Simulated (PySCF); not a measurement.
Al(H)2(Cl)(SH2) (AlClH4S), SMILES S.[AlH2][Cl] (of its parts, which are bonded in the computed structure), neutral, multiplicity 1.

The structure is a stationary point at B3LYP-D3(BJ)/def2-TZVP.

The numbers are results of TDDFT-PBE0/def2-SVPD (PySCF), not measurements.

Vertical excitations.  State labels are in the subgroup Cs.

Computed UV-visible absorptions:
```json
[
 {"state": "S1", "symmetry": "A\"", "energy (eV)": "6.24", "λ (nm)": "199", "f": "0.002", "main pairs": "HOMO→LUMO 95 %"},
 {"state": "S2", "symmetry": "A'", "energy (eV)": "6.30", "λ (nm)": "197", "f": "0.016", "main pairs": "HOMO→LUMO+1 98 %"},
 {"state": "S3", "symmetry": "A\"", "energy (eV)": "6.53", "λ (nm)": "190", "f": "0.000", "main pairs": "HOMO−1→LUMO+1 88 %"},
 {"state": "S4", "symmetry": "A\"", "energy (eV)": "6.74", "λ (nm)": "184", "f": "0.001", "main pairs": "HOMO→LUMO+2 93 %"},
 {"state": "S5", "symmetry": "A'", "energy (eV)": "6.80", "λ (nm)": "182", "f": "0.067", "main pairs": "HOMO−1→LUMO 96 %"},
 {"state": "S6", "symmetry": "A\"", "energy (eV)": "7.10", "λ (nm)": "175", "f": "0.014", "main pairs": "HOMO→LUMO+3 88 %"},
 {"state": "S7", "symmetry": "A'", "energy (eV)": "7.45", "λ (nm)": "166", "f": "0.044", "main pairs": "HOMO−1→LUMO+2 75 %, HOMO−2→LUMO+1 12 %"},
 {"state": "S8", "symmetry": "A\"", "energy (eV)": "7.46", "λ (nm)": "166", "f": "0.008", "main pairs": "HOMO−2→LUMO 93 %"},
 {"state": "S9", "symmetry": "A'", "energy (eV)": "7.50", "λ (nm)": "165", "f": "0.004", "main pairs": "HOMO−2→LUMO+1 84 %"},
 {"state": "S10", "symmetry": "A\"", "energy (eV)": "7.54", "λ (nm)": "165", "f": "0.000", "main pairs": "HOMO−3→LUMO+1 85 %"},
 {"state": "T1", "symmetry": "A\"", "energy (eV)": "5.98", "λ (nm)": "207", "f": "0", "main pairs": "HOMO→LUMO 63 %, HOMO→LUMO+2 25 %"},
 {"state": "T2", "symmetry": "A'", "energy (eV)": "6.16", "λ (nm)": "201", "f": "0", "main pairs": "HOMO→LUMO+1 96 %"},
 {"state": "T3", "symmetry": "A\"", "energy (eV)": "6.18", "λ (nm)": "200", "f": "0", "main pairs": "HOMO−1→LUMO+1 74 %, HOMO−4→LUMO+1 19 %"},
 {"state": "T4", "symmetry": "A'", "energy (eV)": "6.45", "λ (nm)": "192", "f": "0", "main pairs": "HOMO−1→LUMO 86 %"}
]
```
Triplets are in the Tamm–Dancoff approximation, which puts them higher than full response would, so one can lie above its singlet here.
